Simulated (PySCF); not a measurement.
PySCF 2.14 output of an unrestricted LDA calculation on a single atom or ion in aug-cc-pVTZ-PP with ECP60MDF (6s5p4d2f, 55 functions), with a scalar-relativistic core potential:

```
SCF conv_tol = 1e-09
number electrons alpha = 14  beta = 12
    P. A. M. Dirac.,  Math. Proc. Cambridge Philos. Soc. 26, 376 (1930)
    F. Bloch.,  Z. Phys. 57, 545 (1929)
    S. H. Vosko, L. Wilk, and M. Nusair.,  Can. J. Phys. 58, 1200 (1980)
cycle= 1 E= -287.464184851765  delta_E= -0.013  |g|= 0.0236  |ddm|= 0.734
cycle= 2 E= -287.464493692483  delta_E= -0.000309  |g|= 0.0111  |ddm|= 0.152
cycle= 3 E= -287.464560506573  delta_E= -6.68e-05  |g|= 0.00473  |ddm|= 0.0518
cycle= 4 E= -287.464566244035  delta_E= -5.74e-06  |g|= 6.95e-05  |ddm|= 0.00824
cycle= 5 E= -287.464566248368  delta_E= -4.33e-09  |g|= 5.14e-06  |ddm|= 0.000441
cycle= 6 E= -287.464566248385  delta_E= -1.72e-11  |g|= 4.54e-07  |ddm|= 1.34e-05
converged SCF energy = -287.464566248385  <S^2> = 2.000463  2S+1 = 3.0003087
```

The run itself started from symmetry-adapted Hartree-Fock orbitals and held the occupation by maximum overlap, on a logarithmic radial grid, so the iterations belong to that start.

**Question.** Which element, charge and spin multiplicity is this?

**Answer.** Rn (radon, neutral), multiplicity 3; the state was [Xe] 4f14 5d10 6s1 6p6 7p1, high-spin 3P determinant (an excited configuration).

Energies and moments cover only the electrons outside the core potential. Spin-orbit coupling, absent here, splits the open shell strongly. The outer electron is Rydberg-like, and this basis confines it to a smaller radius and binds it less than a complete one would.
